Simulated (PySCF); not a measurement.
Molecule: SMILES Clc1cccnc1, C5H4ClN.

Mapped SMILES: `[Cl:1][c:2]1[cH:3][cH:4][cH:5][n:6][cH:7]1`. Each H is labelled by its parent atom.

Spin–spin couplings on one PBE0-D3(BJ)/def2-SVP geometry, PySCF 2.14, gas phase, non-relativistic, equivalent pairs averaged (spin–dipole term only in couplings to heteroatoms); isotopes 13C, 1H; functional B3LYP.

Q: How do the couplings (Hz) change with the basis set? Times are CPU seconds on shared hosts with different chips, so compare them loosely. Far from the basis limit: pcJ-0, 6-31G*, def2-TZVP, cc-pVTZ.

A: 
| basis set | functions | 1J(C7,H(C7)) | 1J(C5,H(C5)) | 1J(C3,H(C3)) | 1J(C4,H(C4)) | 1J(C2,C3) | 1J(C3,C4) | 1J(C2,C7) | core-s |
| --- | --- | --- | --- | --- | --- | --- | --- | --- | --- |
| pcJ-0 | 107 | 177.8 | 170.5 | 159.7 | 156.2 | 50.7 | 46.8 | 43.5 | 18 |
| 6-31G* | 110 | 188.4 | 181.7 | 167.0 | 162.2 | 88.1 | 81.0 | 80.7 | 13 |
| pcJ-1 | 233 | 195.6 | 189.4 | 174.3 | 172.1 | 68.0 | 59.7 | 64.8 | 32 |
| def2-TZVP | 247 | 186.2 | 180.4 | 165.5 | 163.4 | 67.3 | 58.4 | 64.3 | 56 |
| cc-pVTZ | 270 | 176.1 | 170.7 | 157.2 | 154.8 | 71.0 | 59.9 | 69.1 | 53 |

The Fermi-contact term samples the wavefunction at the nucleus, which is why sets with added tight s functions (names with J) are made for couplings.
